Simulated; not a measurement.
Reaction (ligand exchange at the Si–N bond): `C[N]([SiH3])[ZnH]` + `C[O][In]([OH])[SH]` → `C[O][In]([SH])[O][SiH3]` + `C[NH][ZnH]`

Calculated with an electronic-structure code (gas phase, PBE0-D4/def2-TZVP geometries, no zero-point term in ΔE). CCSD(T)/CBS is the MP2 limit (def2-TZVPP, def2-QZVPP) plus CCSD(T) − MP2 in def2-TZVPP, frozen cores. DFT in def2-TZVPP. B3LYP here is the variant with VWN-RPA as its local correlation; programs differ in this. Elements past krypton have def2 core potentials. For In outer-core shells are correlated without core-valence functions, which leaves a few kJ/mol of doubt a bond. Scalar relativity is left out up to krypton. One conformer a species, not always the lowest.

```json
{"level": "B3LYP-D4", "ΔE (kJ/mol)": "-42.7", "difference from CCSD(T)/CBS": "-0.6"}
{"level": "ωB97X-V", "ΔE (kJ/mol)": "-43.2", "difference from CCSD(T)/CBS": "-1.1"}
{"level": "ωB97M-V", "ΔE (kJ/mol)": "-41.7", "difference from CCSD(T)/CBS": "0.4"}
{"level": "r2SCAN", "ΔE (kJ/mol)": "-39.6", "difference from CCSD(T)/CBS": "2.5"}
{"level": "PBE0", "ΔE (kJ/mol)": "-38.1", "difference from CCSD(T)/CBS": "4.0"}
{"level": "B3LYP", "ΔE (kJ/mol)": "-44.4", "difference from CCSD(T)/CBS": "-2.3"}
{"level": "HF/def2-TZVPP", "ΔE (kJ/mol)": "-57.9", "difference from CCSD(T)/CBS": "-15.8"}
{"level": "MP2/def2-TZVPP", "ΔE (kJ/mol)": "-40.3", "difference from CCSD(T)/CBS": "1.8"}
{"level": "CCSD/def2-TZVPP", "ΔE (kJ/mol)": "-44.7", "difference from CCSD(T)/CBS": "-2.6"}
{"level": "CCSD(T)/def2-TZVPP", "ΔE (kJ/mol)": "-41.9", "difference from CCSD(T)/CBS": "0.2"}
{"level": "HF/def2-QZVPP", "ΔE (kJ/mol)": "-58.8", "difference from CCSD(T)/CBS": "-16.7"}
{"level": "MP2/def2-QZVPP", "ΔE (kJ/mol)": "-40.7", "difference from CCSD(T)/CBS": "1.4"}
{"level": "SCS-MP2/def2-QZVPP", "ΔE (kJ/mol)": "-44.0", "difference from CCSD(T)/CBS": "-1.9"}
{"level": "HF/CBS(def2)", "ΔE (kJ/mol)": "-59.0", "difference from CCSD(T)/CBS": "-16.9"}
{"level": "MP2/CBS(def2)", "ΔE (kJ/mol)": "-40.5", "difference from CCSD(T)/CBS": "1.6"}
{"level": "CCSD/CBS(def2)", "ΔE (kJ/mol)": "-44.8", "difference from CCSD(T)/CBS": "-2.7"}
{"level": "CCSD(T)/CBS", "ΔE (kJ/mol)": "-42.1", "difference from CCSD(T)/CBS": "0"}
```

Largest T1 diagnostic among the species: 0.016.

From PBE to PBE0 (25 % exact exchange), in def2-TZVPP and without D4, ΔE moves by −4.1 kJ/mol. In def2-TZVPP, CCSD(T) changes the Hartree–Fock value by +16.0 kJ/mol (the triples alone add +2.8 kJ/mol) and MP2 changes it by +17.6 kJ/mol.

CCSD(T)/CBS has its own doubt, a few kJ/mol and more with outer-core shells, so smaller differences from it don't rank the levels.

Wall times of runs on species here (8 to 13 atoms): PBE0-D4/def2-TZVPP single point (4 runs), 1.6 to 12 s each on 2 to 4 threads, plus one NVIDIA H100 GPU for one of the runs; wB97X-V/def2-TZVPP single point (4 runs), 3.9 to 12 s each on 2 to 4 threads, plus one NVIDIA H100 GPU for one of the runs; MP2/def2-QZVPP single point (2 runs), 10 to 14 s each on one NVIDIA H100 GPU, with 2 threads; PBE0-D4/def2-TZVP vibrational analysis (3 runs), 59 s to 2.8 min each on 2 to 4 threads, plus one NVIDIA H100 GPU for one of the runs. They ran on various AMD EPYC and Intel Xeon processors. The hosts and some GPUs were shared, so the times are rough. The program was a development build.
